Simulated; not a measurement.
Species: Sr2+. Configuration: [Kr] (the NIST ground configuration).

Calculated with a radial shooting solver on a logarithmic mesh with Libxc functionals: scalar-relativistic Kohn-Sham, LDA (Slater exchange, Perdew-Wang correlation), spin-polarised, spherical densities, point nucleus.

Energy parts (hartree):
total: -3175.18264
kinetic: 3255.09710
electron-nucleus: -7632.13534
Hartree: 1302.73633
exchange-correlation: -100.88073

Orbitals (lengths in bohr, moments of r in powers of bohr; r(max) is where P^2 peaks):
| orbital | occ. | eigenvalue (hartree) | <r^4> | r(max) | <r^2> |
|---|---|---|---|---|---|
| 1s | 2 | -585.3117 | 0.00001107 | 0.02557 | 0.002071 |
| 2s | 2 | -79.72225 | 0.002132 | 0.1453 | 0.03516 |
| 2p | 6 | -70.95691 | 0.001532 | 0.1161 | 0.02769 |
| 3s | 2 | -12.74738 | 0.1224 | 0.4364 | 0.2792 |
| 3p | 6 | -9.91918 | 0.1410 | 0.4309 | 0.2910 |
| 3d | 10 | -5.23301 | 0.1877 | 0.3756 | 0.3031 |
| 4s | 2 | -2.01607 | 6.609 | 1.186 | 2.071 |
| 4p | 6 | -1.34709 | 12.19 | 1.320 | 2.750 |
| 4d | 0 | -0.49230 | 84.33 | 1.909 | 6.838 |
| 5s | 0 | -0.49812 | 265.7 | 3.130 | 13.46 |

The highest occupied level is 4p at -36.656 eV. Summed over all electrons, <r^2> = 26.22 bohr^2, which gives a Langevin (diamagnetic) susceptibility term of -20.8 x 10^-6 cm^3/mol.

Run time: the calculation behind this took 0.2 s of wall time on one thread (processor not recorded).
